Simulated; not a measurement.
Reactions of C2H6NOSb (`C=NC[O][SbH2]`).

Computed with an electronic-structure code on PBE0-D4/def2-TZVP structures; ΔE is electronic, products minus reactants. CBS: MP2 limit from def2 TZ/QZ plus the TZ coupled-cluster correction, frozen cores. This one scheme is used for every species. DFT in def2-TZVPP. def2 core potentials past Kr. For Sb outer-core shells are correlated without core-valence functions, which leaves a few kJ/mol of doubt a bond. Each species was taken in one conformer, which may not be the lowest.

| reaction | MP2/CBS(def2) (kJ/mol) | PBE-D4 (kJ/mol) |
| --- | --- | --- |
| `C=NC[O][SbH2]` → `N[CH2][SbH][CH]=O` | -17 | -19 |
| `C=NC[O][SbH2]` + `C#CO[SiH3]` → `C#C[O][SbH2]` + `C=NCO[SiH3]` | -13 | -19 |
| `C=NC[O][SbH2]` + `C#CO` → `C#C[O][SbH2]` + `C=NCO` | -15 | -17 |
| `C=NC[O][SbH2]` + NH₃ → `NC[O][SbH2]` + `C=N` | 17 | 13 |
| `C=NC[O][SbH2]` + `[F][SbH][SiH3]` → `[F][SbH][SbH2]` + `C=NCO[SiH3]` | -142 | -122 |
| `C=NC[O][SbH2]` + H₂S → `C=NCS` + `[OH][SbH2]` | -18 | -13 |
| `C=NC[O][SbH2]` → `[CH3][Sb]1[NH]C[O]1` | -120 | -86 |
| `C=NC[O][SbH2]` + `NC[SiH3]` → `N[CH]([SiH3])[SbH2]` + `C=NCO` | 20 | 23 |

Task: Give the CCSD(T)/CBS values in the same order. (Estimate.)

Result: the program gave: -9, -14, -15, 14, -133, -12, -99, 24 kJ/mol.

Largest T1 diagnostic: 0.015, for `N[CH2][SbH][CH]=O`.

Wall-clock times of runs on species here (3 to 12 atoms): PBE-D4/def2-TZVPP single point (18 runs), 0.2 to 3 s each; PBE0-D4/def2-TZVP vibrational analysis (13 runs), 2.9 s to 1.8 min each. They ran on 2 to 4 threads of various AMD EPYC and Arm Neoverse processors (where recorded). Some hosts were shared, so the times are rough. The program was a development build.
